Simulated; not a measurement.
Reactions of `CSC[SiH2]O`.

Computed with an electronic-structure code on PBE0-D4/def2-TZVP structures; ΔE is electronic, products minus reactants. CCSD(T)/CBS is the MP2 limit (def2-TZVPP, def2-QZVPP) plus CCSD(T) − MP2 in def2-TZVPP, frozen cores. This one scheme is used for every species. DFT in def2-TZVPP. For Se outer-core shells are correlated without core-valence functions, which leaves a few kJ/mol of doubt a bond. Scalar relativity is left out up to krypton. One conformer a species, not always the lowest.

```json
{"reaction": "`CSC[SiH2]O` + `BC(=O)O` → `BC(=O)OC` + `O[SiH2]CS`", "CCSD(T)/CBS(def2) (eV)": "0.39"}
{"reaction": "`CSC[SiH2]O` + `OC=S` → `O[SiH2]OC=S` + `CSC`", "CCSD(T)/CBS(def2) (eV)": "?"}
{"reaction": "`CSC[SiH2]O` + `C=C[SiH](O)O` → `C=C[SiH](O)[SiH2]O` + `CSCO`", "CCSD(T)/CBS(def2) (eV)": "2.25"}
{"reaction": "`CSC[SiH2]O` + `[SiH3]CS` → `O[SiH2]SC[SiH3]` + `CSC`", "CCSD(T)/CBS(def2) (eV)": "-0.61"}
{"reaction": "`CSC[SiH2]O` + H₂S → `CSCS` + `O[SiH3]`", "CCSD(T)/CBS(def2) (eV)": "?"}
{"reaction": "`CSC[SiH2]O` + CH₃OH → `COC[SiH2]O` + CH₃SH", "CCSD(T)/CBS(def2) (eV)": "?"}
{"reaction": "`CSC[SiH2]O` + `[F][Al]([Cl])[SeH]` → `C[Se][Al]([F])[Cl]` + `O[SiH2]CS`", "CCSD(T)/CBS(def2) (eV)": "0.05"}
{"reaction": "`CSC[SiH2]O` → `[SiH3]OCCS`", "CCSD(T)/CBS(def2) (eV)": "0.86"}
{"reaction": "`CSC[SiH2]O` + H₂Se → `O[SiH2][SeH]` + `CSC`", "CCSD(T)/CBS(def2) (eV)": "-0.67"}
{"reaction": "`CSC[SiH2]O` + `CNC` → `CN(C)[SiH2]O` + `CSC`", "CCSD(T)/CBS(def2) (eV)": "-0.66"}
```

(1) Fill in the missing values. (An estimate is asked.)

Largest T1 diagnostic: 0.019, for `BC(=O)O`.

Answers

(1) Computed: `CSC[SiH2]O` + `OC=S` → `O[SiH2]OC=S` + `CSC`: -1.03 eV; `CSC[SiH2]O` + H₂S → `CSCS` + `O[SiH3]`: +0.57 eV; `CSC[SiH2]O` + CH₃OH → `COC[SiH2]O` + CH₃SH: +0.61 eV.

Wall times of runs on species here (3 to 14 atoms): PBE0-D4/def2-TZVPP single point (25 runs), 0.25 to 6 s each on 2 to 4 threads, plus one NVIDIA H100 GPU for one of the runs; PBE0-D4/def2-TZVP vibrational analysis (23 runs), 2.9 s to 4.7 min each on 2 to 4 threads. They ran on various AMD EPYC, Arm Neoverse and Intel Xeon processors (where recorded). Some hosts and some GPUs were shared, and the program was a development build.
